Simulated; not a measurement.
`NC[SiH2]P` + CH₃OH → `COC[SiH2]P` + NH₃  (substitution at a C–N bond)

Isolated molecules relaxed with PBE0-D4/def2-TZVP; ΔE leaves out vibrations. CCSD(T)/CBS is the MP2 limit (def2-TZVPP, def2-QZVPP) plus CCSD(T) − MP2 in def2-TZVPP, frozen cores. This one scheme is used for every species. DFT in def2-TZVPP. B3LYP here is the variant with VWN-RPA as its local correlation; programs differ in this. Each species was taken in one conformer, which may not be the lowest.

`NC[SiH2]P`:

Z-matrix (Å, degrees):
```
C
Si 1 1.884
N 1 1.456 2 110.5
H 1 1.096 2 106.6 3 118.4
H 1 1.103 2 108.9 3 -127.5
P 2 2.261 1 108.0 3 57.1
H 2 1.490 1 109.5 3 179.9
H 2 1.486 1 110.7 3 -59.7
H 3 1.012 1 111.4 2 -178.5
H 3 1.012 1 111.3 2 -58.8
H 6 1.419 2 94.2 1 178.4
H 6 1.421 2 94.2 1 84.3
```

CH₃OH:

```xyz
6

C     0.160   -0.074   -0.309
O    -0.902    0.019    0.612
H    -0.251   -0.492   -1.229
H     0.959   -0.740    0.039
H     0.596    0.904   -0.545
H    -0.562    0.383    1.432
```

`COC[SiH2]P`:

```xyz
14

C     1.726   -1.667    1.095
O     1.049   -1.112   -0.001
C     0.073   -0.177    0.386
Si   -0.775    0.502   -1.159
P    -2.343    1.976   -0.470
H     2.248   -0.894    1.676
H     1.034   -2.197    1.765
H     2.458   -2.376    0.706
H    -0.681   -0.637    1.045
H     0.523    0.651    0.959
H    -1.483   -0.593   -1.874
H     0.235    1.104   -2.068
H    -1.411    3.029   -0.266
H    -2.652    2.391   -1.793
```

NH₃:

```xyz
4

N    -0.083    0.269    0.018
H    -0.831   -0.334   -0.301
H     0.687    0.156   -0.630
H     0.227   -0.091    0.913
```

(1) Is it downhill or uphill in electronic energy at CCSD(T)/CBS, and by how much? (Estimate.)

(2) What do these levels give: PBE-D4, B3LYP-D4, ωB97M-V, PBE, B3LYP, SCS-MP2/def2-TZVPP, CCSD/def2-TZVPP, CCSD(T)/def2-TZVPP, HF/def2-QZVPP, MP2/def2-QZVPP, SCS-MP2/def2-QZVPP, HF/CBS(def2)? (Estimate.)

Largest T1 diagnostic among the species: 0.012.

## Answers

(1) Computed: Nearly level: ΔE = -0.8 kJ/mol.

(2) The calculation gave: PBE-D4 -1.0, B3LYP-D4 -3.0, ωB97M-V -1.4, PBE -0.9, B3LYP -3.0, SCS-MP2/def2-TZVPP -1.6, CCSD/def2-TZVPP -1.5, CCSD(T)/def2-TZVPP -2.4, HF/def2-QZVPP -2.0, MP2/def2-QZVPP 0.2, SCS-MP2/def2-QZVPP -0.6, HF/CBS(def2) -2.0 kJ/mol.

Wall times of runs on species here (4 to 14 atoms): PBE-D4/def2-TZVPP single point (4 runs), 1.1 to 2.5 s each on 2 to 4 threads; B3LYP-D4/def2-TZVPP single point (4 runs), 0.83 to 4.8 s each on 2 to 4 threads; wB97M-V/def2-TZVPP single point (4 runs), 1.9 to 9 s each on 2 to 4 threads; PBE0-D4/def2-TZVP relaxation (4 runs), 2.4 to 32 s each on 2 to 4 threads; MP2/def2-QZVPP single point (2 runs), 17 to 25 s each on 4 threads; CCSD(T)/def2-QZVPP single point (2 runs), 10 to 87 s each on 2 threads. They ran on various AMD EPYC, Arm Neoverse and Intel Xeon processors (where recorded). Some hosts were shared with other jobs. The program was a development build.
